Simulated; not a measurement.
`OC(F)[O][GeH3]` + `[SiH3][SiH2][SiH3]` → `[SiH3][SiH2][SiH2][GeH3]` + `OC(O)F`  (formal exchange of groups at a Ge–O bond)

Calculated with an electronic-structure code (gas phase, PBE0-D4/def2-TZVP geometries, no zero-point term in ΔE). CCSD(T)/CBS is the MP2 limit (def2-TZVPP, def2-QZVPP) plus CCSD(T) − MP2 in def2-TZVPP, frozen cores. DFT in def2-TZVPP. For Ge outer-core shells are correlated without core-valence functions, which leaves a few kJ/mol of doubt a bond. Scalar relativity is left out up to krypton. One conformer a species, not always the lowest.

`OC(F)[O][GeH3]`:

Cartesian coordinates in Å:
```
O -0.176 0.606 1.383
C -0.654 -0.570 0.836
F -1.924 -0.309 0.329
O 0.169 -0.993 -0.131
Ge 0.914 0.215 -1.261
H -0.861 0.992 1.938
H -0.793 -1.361 1.583
H -0.136 1.247 -1.684
H 2.120 0.859 -0.570
H 1.343 -0.685 -2.424
```

`[SiH3][SiH2][SiH3]`:

Cartesian coordinates in Å:
```
Si 1.504 1.057 0.656
Si -0.279 0.541 -0.767
Si -1.300 -1.453 -0.094
H 2.170 2.323 0.248
H 2.507 -0.042 0.625
H 1.009 1.206 2.051
H 0.220 0.400 -2.164
H -1.277 1.647 -0.740
H -1.808 -1.313 1.297
H -0.308 -2.562 -0.126
H -2.438 -1.804 -0.986
```

`[SiH3][SiH2][SiH2][GeH3]`:

Z-matrix (Å, degrees):
```
Si
Si 1 2.338
H 1 1.488 2 109.9
H 1 1.488 2 111.3 3 120.6
H 1 1.488 2 109.5 3 -119.1
Si 2 2.337 1 109.6 3 58.5
H 2 1.490 1 110.1 3 -63.6
H 2 1.490 1 109.2 3 177.7
Ge 6 2.380 2 109.8 1 54.9
H 6 1.490 2 109.4 1 -64.6
H 6 1.490 2 110.8 1 176.1
H 9 1.538 6 110.1 2 -64.6
H 9 1.538 6 111.3 2 175.1
H 9 1.538 6 110.3 2 54.7
```

`OC(O)F`:

Z-matrix (Å, degrees):
```
C
O 1 1.368
F 1 1.359 2 110.7
O 1 1.380 2 113.2 3 -117.0
H 1 1.095 2 106.9 3 117.6
H 2 0.966 1 107.6 3 63.9
H 4 0.962 1 107.9 2 -60.7
```

```json
{"level": "ωB97M-V", "ΔE (kJ/mol)": "11.6"}
{"level": "r2SCAN", "ΔE (kJ/mol)": "7.3"}
```

What does CCSD(T)/CBS give? (An estimate is asked.)

The program gave: +6.8 kJ/mol. The listed levels differ from it by 4.8, 0.5 kJ/mol.

Largest T1 diagnostic among the species: 0.013.

The D4 term adds −3.7 kJ/mol with B3LYP and −2.5 kJ/mol with PBE0; it sums over pairs of atoms, weighted by their polarisabilities, and B3LYP, whose exchange is more repulsive, gets the larger term. In def2-TZVPP, CCSD(T) changes the Hartree–Fock value by −19.7 kJ/mol (the triples alone add −1.5 kJ/mol) and MP2 changes it by −17.6 kJ/mol.

B3LYP here is the variant with VWN-RPA as its local correlation; programs differ in this.

CCSD(T)/CBS has its own doubt, a few kJ/mol and more with outer-core shells, so smaller differences from it don't rank the levels.

Wall-clock times of runs on species here (7 to 14 atoms): PBE0-D4/def2-TZVPP single point (4 runs), 1.4 to 3.5 s each; B97M-V/def2-TZVPP single point (3 runs), 3 to 9.5 s each; wB97M-V/def2-TZVPP single point (4 runs), 4.3 to 13 s each; PBE0-D4/def2-TZVP relaxation (4 runs), 7.5 to 36 s each; PBE0-D4/def2-TZVP vibrational analysis (3 runs), 52 s to 2.9 min each; CCSD(T)/def2-TZVPP single point (4 runs), 15 s to 4.3 min each. They ran on 2 to 8 threads of Arm Neoverse V1 or Intel Xeon 6975P-C. The hosts were shared, so the times are rough. The program was a development build.
